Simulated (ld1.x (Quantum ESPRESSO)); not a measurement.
# Scattering properties, PAW potential for Sb

antimony, PAW, made with ld1.x (Quantum ESPRESSO) 7.5 (LDA (PZ), scalar-relativistic). Core [Kr] 4d10, reference 5s2 5p2.75 (charge +0.25). Waves: 5s (bound): rcut 1.55, rcutus 2.15 bohr; 5s channel at 0.75 Ry: rcut 1.55, rcutus 2.15 bohr; 5p (bound): rcut 1.80, rcutus 2.15 bohr; 5p channel at 0.15 Ry: rcut 1.80, rcutus 2.15 bohr. Local part: all-electron potential smoothed inside 1.90 bohr (lloc = -1). Core correction: Bessel-smoothed model core inside 1.25 bohr. Augmentation charge: PSQ, inside the norm-conserving radii.

The phase is arctan(r·u′/u) with u = r·R(r), unwrapped; energies in Ry, scanned from -3 to 5 Ry. A pole is an energy at which the radial function vanishes at the test radius. The pseudo phase is shifted by a multiple of π to meet the all-electron one at the reference energy, and phase errors are pseudo minus all-electron; the curves can meet again beyond the range given. Levels narrower than the energy grid can be missing from the lists of poles.

Question: For each channel, where are the poles, and over which energies does the pseudopotential scatter like the atom?

Answer:

```tsv
channel	radius (bohr)	reference energy (Ry)	poles, all-electron	poles, pseudo	unbroken range about the reference energy with phases within 0.05 rad	phase error 1 Ry above the reference energy (rad)
s	2.34	-1.10	0.89	0.89, 2.76	below 2.7	-0.000
p	2.34	-0.49	2.41	2.38	below 4.4	-0.000
```

Note: ghost state, extra bound levels that the all-electron valence spectrum of the same l lacks: d at -2.78 eV. A true bound ghost makes a file unfit for plane-wave use.

Phases in the s channel:

```tsv
E (Ry)	all-electron	pseudo
-3.00	1.168	1.167
-2.52	1.056	1.056
-2.04	0.821	0.820
-1.56	0.189	0.188
-1.08	-0.790	-0.790
-0.60	-1.231	-1.231
-0.12	-1.409	-1.409
0.36	-1.504	-1.504
0.84	-1.565	-1.565
1.32	-1.612	-1.612
1.80	-1.651	-1.651
2.28	-1.688	-1.691
2.76	-1.727	-4.697
3.24	-1.772	-4.898
3.72	-1.828	-4.954
4.20	-1.909	-5.028
4.68	-2.041	-5.142
```

Timing: the calculation behind this took 1.2 s (wall time) on one thread (processor not recorded).
